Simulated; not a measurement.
Sm+, 61 electrons, occupied as [Xe] 4f6 6s1.

Calculated with a radial shooting solver on a logarithmic mesh with Libxc functionals: Dirac Kohn-Sham, PBE, spin-unpolarised, spherical densities, finite nucleus; open shells fill j = l - 1/2 first; Fermi nuclear charge, rms radius 5.0819 fm.

Energy parts (eV):
| part | energy |
|---|---|
| total | -283914.57 |
| kinetic | 307809.35 |
| electron-nucleus | -695291.77 |
| Hartree | 109996.40 |
| exchange-correlation | -6428.55 |

Orbitals (lengths in bohr, moments of r in powers of bohr; <r^-3> diverges for s and p1/2):
| orbital | occ. | eigenvalue (eV) | <r> | <r^2> | <r^-3> | <r^4> |
|---|---|---|---|---|---|---|
| 1s1/2 | 2 | -46631.86 | 0.02274 | 0.0007049 | - | 1.318e-06 |
| 2s1/2 | 2 | -7621.328 | 0.09649 | 0.01105 | - | 0.0002114 |
| 2p1/2 | 2 | -7224.630 | 0.08073 | 0.008048 | - | 0.0001315 |
| 2p3/2 | 4 | -6621.786 | 0.08736 | 0.009291 | 8888 | 0.0001696 |
| 3s1/2 | 2 | -1674.107 | 0.2545 | 0.07417 | - | 0.008329 |
| 3p1/2 | 2 | -1503.303 | 0.2442 | 0.06934 | - | 0.007628 |
| 3p3/2 | 4 | -1381.236 | 0.2569 | 0.07654 | 1856 | 0.009233 |
| 3d3/2 | 4 | -1084.908 | 0.2286 | 0.06157 | 309.5 | 0.006798 |
| 3d5/2 | 6 | -1058.397 | 0.2326 | 0.06360 | 277.3 | 0.007212 |
| 4s1/2 | 2 | -337.2868 | 0.5792 | 0.3789 | - | 0.2090 |
| 4p1/2 | 2 | -271.7938 | 0.5934 | 0.4008 | - | 0.2407 |
| 4p3/2 | 4 | -245.0211 | 0.6223 | 0.4407 | 407.9 | 0.2910 |
| 4d3/2 | 4 | -137.2459 | 0.6651 | 0.5138 | 57.16 | 0.4317 |
| 4d5/2 | 6 | -132.4658 | 0.6755 | 0.5298 | 50.56 | 0.4594 |
| 4f5/2 | 6 | -8.6579 | 1.002 | 1.388 | 6.248 | 6.778 |
| 4f7/2 | 0 | -8.1198 | 1.022 | 1.454 | 6.009 | 7.656 |
| 5s1/2 | 2 | -49.2672 | 1.411 | 2.242 | - | 7.485 |
| 5p1/2 | 2 | -31.7814 | 1.593 | 2.885 | - | 12.99 |
| 5p3/2 | 4 | -28.2566 | 1.689 | 3.242 | 52.89 | 16.49 |
| 6s1/2 | 1 | -8.4079 | 3.915 | 17.23 | - | 444.1 |

The highest occupied level is 6s1/2 at -8.408 eV. The density falls to 0.001 e/bohr^3 at r = 4.54 bohr.

Run time: the run behind this took 0.22 s (wall time) on one thread (processor not recorded).
